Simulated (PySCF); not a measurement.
CH₂Cl, charge -1, singlet, at a GFN2-xTB geometry. Base run: PySCF with DF-HF/def2-TZVPD.

The PySCF input:
```python
from pyscf import gto, scf
import numpy

mol = gto.Mole()
mol.atom = '''
    C     0.00376299    0.16217920   -1.24958859
    Cl   -0.00156201    0.00018286    0.61906895
    H     0.88406358   -0.49140260   -1.51109367
    H    -0.88008742   -0.48478128   -1.51554685
'''
mol.basis = 'def2-tzvpd'
mol.charge = -1
mol.verbose = 4
mol.build()
print('smallest overlap eigenvalue', numpy.linalg.eigvalsh(mol.intor('int1e_ovlp'))[0])

mf = scf.RHF(mol)
mf = mf.density_fit(auxbasis='def2-universal-jkfit')
mf.kernel()
mf.analyze()
```

Each row names what was changed in the base input. The threshold rows call `scf.addons.remove_linear_dep_(mf, threshold=t, lindep=t)`, so `lindep`, which decides whether the removal is switched on, is set to the same value as the threshold.

```csv
change,ΔE vs base (µEh),basis functions,orbitals kept,SCF cycles,outcome
base,0.0,101,101,12,converged
remove_linear_dep_ threshold = 1e-5,0.0,101,101,12,converged
remove_linear_dep_ threshold = 1e-2,-,101,-,50,not converged
remove_linear_dep_ threshold = 1e-3,-,101,-,50,not converged
remove_linear_dep_ threshold = 1e-8,0.0,101,101,12,converged
cart = on,-667,113,113,12,converged
remove_linear_dep_ threshold = 1e-4,-,101,-,50,not converged
remove_linear_dep_ threshold = 1e-6,0.0,101,101,12,converged
```
